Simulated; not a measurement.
All-electron atom: the platinum ion Pt3+ in [Kr] 4d10 4f14 5s1 5p6 5d8 (not the ground configuration). Method: Dirac Kohn-Sham, exchange-only PBE, spin-unpolarised, spherical densities, finite nucleus; open shells are shared between the two j in proportion to 2j + 1; Fermi nuclear charge, rms radius 5.427 fm; computed with a radial shooting solver on a logarithmic mesh with Libxc functionals.

Unscreened Slater integrals over Kohn-Sham orbitals (hartree). Large and small components are both included. Empty in this configuration: 6s1/2.

integral,value
"F0(5d5/2,5d5/2)",0.60716
"F2(5d5/2,5d5/2)",0.31697
"F4(5d5/2,5d5/2)",0.21066
"F0(5d5/2,5d3/2)",0.61631
"F2(5d5/2,5d3/2)",0.32157
"G2(5d5/2,5d3/2)",0.32116
"G4(5d5/2,5d3/2)",0.21355
"F0(5d5/2,5p3/2)",0.68502
"F2(5d5/2,5p3/2)",0.34322
"G1(5d5/2,5p3/2)",0.41694
"G3(5d5/2,5p3/2)",0.25857
"F0(5d5/2,5p1/2)",0.70330
"G3(5d5/2,5p1/2)",0.23749
"F0(5d5/2,6s1/2)",0.44615
"G2(5d5/2,6s1/2)",0.10968
"F0(5d3/2,5d3/2)",0.62596
"F2(5d3/2,5d3/2)",0.32691
"F0(5d3/2,5p3/2)",0.69888
"F2(5d3/2,5p3/2)",0.35468
"G1(5d3/2,5p3/2)",0.43746
"G3(5d3/2,5p3/2)",0.27133
"F0(5d3/2,5p1/2)",0.71864
"G1(5d3/2,5p1/2)",0.40672
"F0(5d3/2,6s1/2)",0.44905
"G2(5d3/2,6s1/2)",0.10187
"F0(5p3/2,5p3/2)",0.80860
"F2(5p3/2,5p3/2)",0.43624
"F0(5p3/2,5p1/2)",0.84201
"G2(5p3/2,5p1/2)",0.44284
"F0(5p3/2,6s1/2)",0.46909
"G1(5p3/2,6s1/2)",0.041884
"F0(5p1/2,5p1/2)",0.88164
"F0(5p1/2,6s1/2)",0.47424
"G1(5p1/2,6s1/2)",0.033276
"F0(6s1/2,6s1/2)",0.38378

Run time: the run behind this took 0.24 s of wall time on one thread (processor not recorded).
